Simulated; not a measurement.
Q: These are the eigenvalues of the occupied orbitals of an atom or ion with whole-number occupations (hartree). All-electron calculation, Dirac Kohn-Sham, B86b exchange with PBE correlation, spin-unpolarised, spherical densities, finite nucleus; Fermi nuclear charge, rms radius of each element as measured or else 0.836 A^(1/3) + 0.57 fm. Program: a radial shooting solver on a logarithmic mesh with Libxc functionals.

| orbital | eigenvalue |
|---|---|
| 1s1/2 | -4030.636 |
| 2s1/2 | -746.8324 |
| 2p1/2 | -720.3022 |
| 2p3/2 | -594.1322 |
| 3s1/2 | -187.2678 |
| 3p1/2 | -175.0643 |
| 3p3/2 | -146.1673 |
| 3d3/2 | -126.4374 |
| 3d5/2 | -120.5059 |
| 4s1/2 | -47.20743 |
| 4p1/2 | -41.71759 |
| 4p3/2 | -34.27267 |
| 4d3/2 | -25.41638 |
| 4d5/2 | -24.03891 |
| 4f5/2 | -12.42197 |
| 4f7/2 | -12.07093 |
| 5s1/2 | -10.52617 |
| 5p1/2 | -8.43566 |
| 5p3/2 | -6.73952 |
| 5d3/2 | -3.68068 |
| 5d5/2 | -3.43434 |
| 6s1/2 | -1.99474 |
| 6p1/2 | -1.41475 |
| 6p3/2 | -1.14965 |
| 6d3/2 | -0.51139 |
| 5f5/2 | -0.45881 |

Which element is it, and in what charge state? The configuration may be excited. Open shells, if any, fill j = l - 1/2 first.

A: Z = 90, thorium, charge +2: Th2+ in [Hg] 5f3 6p4 6d1. The list shows which subshells hold electrons but not how many an open one holds; the 1s level, -4030.6 hartree, gives Z - s = 89.8 by -(Z - s)^2/2, which with screening and relativity narrows Z to a few neighbours, and the depths of the outer levels then fix element, charge and occupations together.

Run time: the run behind this took 0.26 s of wall time on one thread (processor not recorded).
